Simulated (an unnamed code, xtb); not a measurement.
One start relaxed at several levels (xtb for GFN2-xTB, else the unnamed code in def2-TZVP; the unnamed code runs restricted): S4Si2, start arrangement: planar triangle, atoms in the order S-S-S-Si-S-Si.

```xyz
6

S      1.2876    -1.7868     1.1205
S      1.1747    -0.2131    -0.3240
S      1.0618     1.3606    -1.7685
Si    -0.6489     0.8944    -0.5589
S     -2.3394     0.4244     0.6452
Si    -0.5360    -0.6794     0.8857
```
Charge 0, spin multiplicity 1.

The start has about C2v symmetry, which a relaxation tends to keep; saddle points are then followed down their imaginary modes, and whether a run stops on one can hang on numerical noise. Bonds are judged by distance (1.2 times the sum of covalent radii, 1.32 for bridging hydrogen, 1.5 where pieces are held stiffly; atoms across a flat four-ring of two O, N, S or halogen bridges, and doubly bridged s-block atoms, are not joined).

```json
[
 {"level": "GFN2-xTB", "first stationary point": "minimum", "lowering from it (kcal/mol)": "0.0", "final structure": "three-dimensional, 7 bonds (1 S with 1 neighbour, 2 S with 2 neighbours, 1 S with 3 neighbours, 2 Si with 3 neighbours) S=[Si]1S[Si]2=[S][S]12", "point group": "C1", "S–S bonds (Å)": "2.075", "S–Si bonds (Å)": "1.985 to 2.487", "lowest mode (cm⁻¹)": "44", "rough cost (core-s, shared machine)": "-"},
 {"level": "PBE0-D3(BJ)", "first stationary point": "saddle of order 4, 441i, 316i, 214i, 174i cm⁻¹", "lowering from it (kcal/mol)": "88.8", "final structure": "three-dimensional, 7 bonds (1 S with 1 neighbour, 2 S with 2 neighbours, 1 S with 3 neighbours, 2 Si with 3 neighbours) S=[Si]1S[Si]2=[S][S]12", "point group": "C1", "S–S bonds (Å)": "(withheld)", "S–Si bonds (Å)": "(withheld)", "lowest mode (cm⁻¹)": "46", "rough cost (core-s, shared machine)": "1000"}
]
```

Problem. Estimate the withheld PBE0-D3(BJ) entries.

Solution. 
- PBE0-D3(BJ), S–S bonds (Å): 2.079
- PBE0-D3(BJ), S–Si bonds (Å): 1.932 to 2.357

The multiplicity was held at 1; other spin states were not compared, and one may lie lower.
GFN2-xTB: Another start of this set ends 15.4 kcal/mol lower at this level (S2Si + S2Si, closest contact S···S 4.06 Å; D∞h).
GFN2-xTB: The run left the plane of its flat start without a push: numerical noise or an electronic solution of lower symmetry broke it.
